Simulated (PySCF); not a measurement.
pyridine (C5H5N), singlet, geometry from GFN2-xTB. Base run: CAMB3LYP/6-31G** in PySCF.

The PySCF input:
```python
from pyscf import gto, scf, dft

mol = gto.M(
    atom='''
N     0.00742982   -0.00202824    1.39890042
C    -0.00729504    0.00199145   -1.37352275
C     0.00593743    1.13226510    0.72050688
C     0.00169873   -1.13434967    0.71724306
C    -0.00577111   -1.19111707   -0.66858228
C    -0.00131259    1.19305082   -0.66514919
H    -0.01303551    0.00355852   -2.45435009
H     0.01080092    2.03373642    1.31980399
H     0.00318739   -2.03755505    1.31394154
H    -0.01026046   -2.14122739   -1.18042206
H    -0.00224565    2.14464139   -1.17425062
''',
    basis='6-31g**',
    verbose=4,
)

mf = dft.RKS(mol)
mf.xc = 'camb3lyp'
mf.kernel()
mf.analyze()
```

The job was repeated with other settings on one machine. Differences are taken from exact integrals (base: -248.144406 Eh). The cheapest run took roughly 9 core-seconds.

```json
[
 {"setting": "auxbasis = def2-svp-ri", "fitting functions": "358", "cost, times the cheapest (rough)": "1", "difference in total energy (µEh)": "-8820"},
 {"setting": "auxbasis = def2-universal-jfit", "fitting functions": "349", "cost, times the cheapest (rough)": "1", "difference in total energy (µEh)": "261"},
 {"setting": "auxbasis = def2-tzvp-ri", "fitting functions": "531", "cost, times the cheapest (rough)": "1", "difference in total energy (µEh)": "-171"},
 {"setting": "auxbasis = cc-pvtz-ri", "fitting functions": "636", "cost, times the cheapest (rough)": "1", "difference in total energy (µEh)": "-468"},
 {"setting": "auxbasis = def2-universal-jkfit", "fitting functions": "542", "cost, times the cheapest (rough)": "1", "difference in total energy (µEh)": "-48"},
 {"setting": "auxbasis = even-tempered beta=2.0", "fitting functions": "850", "cost, times the cheapest (rough)": "1", "difference in total energy (µEh)": "6"},
 {"setting": "auxbasis = autoaux", "fitting functions": "791", "cost, times the cheapest (rough)": "1", "difference in total energy (µEh)": "30"},
 {"setting": "auxbasis = cc-pvqz-jkfit", "fitting functions": "891", "cost, times the cheapest (rough)": "1", "difference in total energy (µEh)": "-28"},
 {"setting": "base", "fitting functions": "-", "cost, times the cheapest (rough)": "4", "difference in total energy (µEh)": "reference"},
 {"setting": "exchange = seminumerical (SGX) (with mf = sgx.sgx_fit(mf, auxbasis='def2-universal-jfit'); with mf.with_df.dfj = True)", "fitting functions": "349", "cost, times the cheapest (rough)": "20", "difference in total energy (µEh)": "-259"}
]
```

Errors of the fitted Coulomb and exchange terms can cancel in the total.

Times come from a shared machine, hold the start-up and are rough.
